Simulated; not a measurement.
PBE against CCSD(T) for [Be(Me)]+. Each level is taken at its own relaxed geometries (where no basis is named, def2-TZVP; correlated levels with the program's default frozen cores; DFT functionals carry a dispersion term only where D3 is named; B3LYP without a tag has the VWN-RPA local term).

The structure compared is the lowest at CCSD(T) among those that both levels reach and that pass the checks made (modes over 15 cm⁻¹, clear bonding, no singlet with degenerate open orbitals and, where defined, T1 under 0.022 for singlets or 0.03 for open shells and <S²> within 0.1 of the pure value). Its geometry at CCSD(T):

```xyz
5

Be    -1.0955    -0.6500    -0.8855
C      0.0866     0.0514     0.0700
H      0.6035    -0.7370     0.6287
H     -0.3898     0.7540     0.7631
H      0.7951     0.5816    -0.5763
```
Charge +1, spin multiplicity 1.

| quantity | B3LYP/6-31G* | HF/6-31G* | PBE | r2SCAN | B3LYP (VWN5) | PBE0 | CCSD(T) |
|---|---|---|---|---|---|---|---|
| triplet above singlet (kcal/mol) | 56.6 | - | [?] | 51.9 | 56.6 | 55.0 | 57.3 |
| mean C–Be bond of the singlet (Å) | 1.662 | 1.678 | [?] | 1.645 | 1.657 | 1.649 | 1.674 |
| mean C–H bond of the singlet (Å) | 1.097 | 1.086 | [?] | 1.095 | 1.094 | 1.095 | 1.096 |
| highest mode of the singlet (cm⁻¹) | 3128 | 3285 | [?] | 3110 | 3099 | 3129 | 3121 |
| harmonic zero-point energy of the singlet (kcal/mol) | 22.30 | 23.72 | [?] | 22.03 | 22.04 | 22.13 | 22.15 |

Task: Estimate the withheld PBE values from the levels shown.

Result: 
- triplet above singlet (kcal/mol), PBE: 56.7
- mean C–Be bond of the singlet (Å), PBE: 1.658
- mean C–H bond of the singlet (Å), PBE: 1.103
- highest mode of the singlet (cm⁻¹), PBE: 3047
- harmonic zero-point energy of the singlet (kcal/mol), PBE: 21.47

PBE − CCSD(T): triplet above singlet (kcal/mol) -0.6; mean C–Be bond of the singlet (Å) -0.016; mean C–H bond of the singlet (Å) +0.007; highest mode of the singlet (cm⁻¹) -73; harmonic zero-point energy of the singlet (kcal/mol) -0.68.

A dash: that level gave no like point that passes the checks.

Energy differences are electronic, without zero-point terms. Open shells are unrestricted. Singlets are unrestricted at B3LYP/6-31G*, PBE, r2SCAN, B3LYP (VWN5), PBE0, CCSD(T), HF/6-31G*. CCSD(T) started from a stationary point reached with PBE0/def2-TZVP. Only some starts were tried; other isomers or loose complexes may lie lower. Modes are matched by rank, not by symmetry. The multiplicity alone is fixed; the levels may sit in different spatial states. 

CCSD(T) is a level with limits of its own, so these are differences from it and not errors. Differences are taken before rounding.
Like structures have the same bonds, angles within 12° and torsions within 30°; open shells and d-metal species must also agree within 0.045 Å and 12 % in the top mode, and such a diatomic may not be both longer by over 0.015 Å and stiffer by over 3 % at one level, to screen out the grossest mismatches of electronic state.
CCSD(T): Frozen core orbitals: 1, fewer than the noble-gas cores hold.
Bonds are judged by distance (1.2 times the sum of covalent radii, 1.32 for bridging hydrogen, 1.5 where pieces are held stiffly; atoms across a flat four-ring of two O, N, S or halogen bridges, and doubly bridged s-block atoms, are not joined).
